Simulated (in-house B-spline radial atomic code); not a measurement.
Configurations of Ac³⁺, with energies counted from [Xe] 4f14 5d10 6s2 6p6. Method: Dirac-Hartree-Fock, average of configuration, Fermi nucleus of rms radius 5.66974 fm. Calculated with an all-electron radial atomic-structure program (B-spline basis). Energies include first-order Breit, QED and recoil terms.

Occupations are held fixed; configurations that lie above the ionisation limit could autoionise.

```
                                             configuration  E - E(ref) (eV)  highest orbital  its <r> (bohr)
             [Xe] 4f14 5d10 6s2 (6p1/2)2 (6p3/2)3 (8g9/2)1           40.435            8g9/2           21.25
            [Xe] 4f14 5d10 6s2 (6p1/2)1 (6p3/2)4 (10f7/2)1           48.128           10f7/2           24.21
             [Xe] 4f14 (5d3/2)4 (5d5/2)5 6s2 6p6 (10f7/2)1           105.34           10f7/2           24.04
[Kr] 4d10 4f14 5s2 (5p1/2)2 (5p3/2)3 5d10 6s2 6p6 (6f7/2)1           193.91            6f7/2           5.186
              [Xe] (4f5/2)5 (4f7/2)8 5d10 6s2 6p6 (9p3/2)1              340            9p3/2           11.03
             [Xe] (4f5/2)5 (4f7/2)8 5d10 6s2 6p6 (10p1/2)1           341.92           10p1/2           14.97
```

Task: Order these further configurations by energy, lowest first.
A. [Xe] 4f14 5d10 6s2 (6p1/2)1 (6p3/2)4 10s1
B. [Kr] 4d10 4f14 5s2 (5p1/2)1 (5p3/2)4 5d10 6s2 6p6 (8p3/2)1
C. [Kr] (4d3/2)4 (4d5/2)5 4f14 5s2 5p6 5d10 (5f5/2)1 6s2 6p6
D. [Kr] (4d3/2)3 (4d5/2)6 4f14 5s2 5p6 5d10 6s2 6p6 10s1
E. [Xe] 4f14 5d10 6s1 6p6 (10f7/2)1

Result: A (45.411 eV), E (67.277 eV), B (237.71 eV), C (648.51 eV), D (705.56 eV).

Task: How far above the reference does [Xe] (4f5/2)5 (4f7/2)8 5d10 (5g7/2)1 6s2 6p6 lie?

Result: 338.57 eV; its least bound orbital is 5g7/2 with <r> = 6.779 bohr.

Timing: 13 timed runs behind this took 1.7 to 4 s of wall time each (median 1.8 s), on one thread (processor not recorded).
